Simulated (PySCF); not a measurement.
Bond curve of ThO

Set-up: Th ANO-RCC-VDZP, O ANO-RCC-VDZP; spin-free X2C with a Gaussian nucleus (PySCF 2.14). Energies in eV from Th (6d2 7s2) + O in their ground configurations at the same level. State: singlet, about 0.3 electrons in the 5f shell (Mulliken).

Curves on a restricted Hartree–Fock reference rise too fast on stretching and do not dissociate correctly.

```tsv
R (Å)	RHF-CCSD(T)
1.686	-7.369
1.761	-8.108
1.817	-8.389
1.873	-8.492
1.929	-8.457
2.004	-8.249
2.098	-7.809
2.210	-7.128
```

Put a parabola through the three lowest points of the RHF-CCSD(T) curve and estimate Re, k and ωe (reduced mass 14.96 u; 1 eV/Å² = 0.16022 mdyn/Å; ωe = 1302.8·√(k/μ) cm⁻¹).

Through R = 1.817, 1.873, 1.929 Å the second-order coefficient is 22.0 eV/Å², so Re ≈ 1.887 Å, k ≈ 7.05 mdyn/Å and ωe ≈ 894 cm⁻¹. A polynomial fit of higher order to the unrounded RHF-CCSD(T) energies gives Re = 1.885 Å, k = 6.62 mdyn/Å, ωe = 867 cm⁻¹; anharmonicity and rounding make the difference.

The higher-order fit for each curve: RHF-CCSD(T): Re = 1.885 Å, ωe = 867 cm⁻¹, De = 8.50 eV.

Correlated steps freeze 35 core orbitals. Correlated levels converge slowly with the basis: in double zeta they bind strong bonds too weakly, by up to about 1 eV, and carry superposition errors of some tenths. Spin–orbit coupling is left out, which matters for elements this heavy, above all for dissociation energies. Where the molecule has an RHF reference, its open-shell atoms are computed with UHF.
